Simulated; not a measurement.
Consider the formal exchange of groups at the Si–C bond: `C[N]1[AlH][CH]1[SiH3]` + `C1C[AsH]1` → `[SiH3]C1C[AsH]1` + `C[N]1[CH2][AlH]1`.

Isolated molecules relaxed with PBE0-D4/def2-TZVP; ΔE leaves out vibrations. CBS: MP2 limit from def2 TZ/QZ plus the TZ coupled-cluster correction, frozen cores. DFT in def2-TZVPP. B3LYP here is the variant with VWN-RPA as its local correlation; programs differ in this. For As outer-core shells are correlated without core-valence functions, which leaves a few kJ/mol of doubt a bond. Scalar relativity is left out up to krypton.

```
             level  ΔE (kcal/mol)  difference from CCSD(T)/CBS
            PBE-D4            0.0                          0.6
         r2SCAN-D4            0.0                          0.6
           PBE0-D4           -0.1                          0.5
           ωB97X-V           -0.2                          0.4
           ωB97M-V           -0.3                          0.3
            B2PLYP           -0.5                          0.1
               PBE           -0.1                          0.5
            r2SCAN            0.0                          0.6
              PBE0           -0.1                          0.5
             B3LYP           -0.3                          0.3
     HF/def2-TZVPP           -0.5                          0.1
    MP2/def2-TZVPP           -1.1                         -0.5
SCS-MP2/def2-TZVPP           -1.0                         -0.4
CCSD(T)/def2-TZVPP           -0.5                          0.1
    MP2/def2-QZVPP           -1.1                         -0.5
      HF/CBS(def2)           -0.4                          0.2
       CCSD(T)/CBS           -0.6                            0
```

Largest T1 diagnostic among the species: 0.015.

CCSD(T)/CBS has its own doubt, a few kJ/mol and more with outer-core shells, so smaller differences from it don't rank the levels.

Wall-clock times of runs on species here (8 to 13 atoms): PBE-D4/def2-TZVPP single point (4 runs), 2.5 to 3.9 s each; r2SCAN-D4/def2-TZVPP single point (4 runs), 5 to 8 s each; B97M-V/def2-TZVPP single point (3 runs), 9.5 to 15 s each; wB97M-V/def2-TZVPP single point (4 runs), 10 to 19 s each; PBE0-D4/def2-TZVP relaxation (4 runs), 17 to 39 s each; CCSD(T)/def2-TZVPP single point (4 runs), 53 s to 4.4 min each. They ran on 2 to 4 threads of Arm Neoverse V1 or Arm Neoverse V2 (where recorded). Some hosts were shared, and the program was a development build.
